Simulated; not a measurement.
Md+, configuration [Rn] 5f13 7s1. Calculated with a radial shooting solver on a logarithmic mesh with Libxc functionals: scalar-relativistic Kohn-Sham, PBE, spin-polarised, spherical densities, point nucleus; open shells are filled with parallel spins first (spin-orbit coupling, left out, can overturn this in heavy ions).

Unscreened Slater integrals over Kohn-Sham orbitals (hartree). They are taken over the spin-up orbitals. Empty in this configuration: 6d.

integral      value
F0(7s,7s)   0.26292
F0(7s,5f)   0.33370
G3(7s,5f)  0.017691
F0(7s,6p)   0.32264
G1(7s,6p)  0.035338
F0(7s,6s)   0.33071
G0(7s,6s)  0.011901
F0(7s,6d)   0.27653
G2(7s,6d)   0.12194
F0(5f,5f)   0.84785
F2(5f,5f)   0.41429
F4(5f,5f)   0.26904
F6(5f,5f)   0.19712
F0(5f,6p)   0.65038
F2(5f,6p)   0.27668
G2(5f,6p)   0.17730
G4(5f,6p)   0.13012
F0(5f,6s)   0.77310
G3(5f,6s)   0.23528
F0(5f,6d)   0.38959
F2(5f,6d)   0.10071
F4(5f,6d)  0.049084
G1(5f,6d)  0.053712
G3(5f,6d)  0.038674
G5(5f,6d)  0.028649
F0(6p,6p)   0.56922
F2(6p,6p)   0.30916
F0(6p,6s)   0.63243
G1(6p,6s)   0.37725
F0(6p,6d)   0.37340
F2(6p,6d)   0.15299
G1(6p,6d)   0.15461
G3(6p,6d)  0.094986
F0(6s,6s)   0.73318
F0(6s,6d)   0.38708
G2(6s,6d)  0.062578
F0(6d,6d)   0.29902
F2(6d,6d)   0.14976
F4(6d,6d)  0.096388

Derived for the open shells (J is the average intra-shell exchange parameter used in DFT+U). 5f: F4/F2 = 0.649, F6/F2 = 0.476, J = (286 F2 + 195 F4 + 250 F6)/6435 = 0.03422 hartree.

The calculation behind this took 0.41 s on one thread of Arm Neoverse V2. The host was shared, so the time is rough.
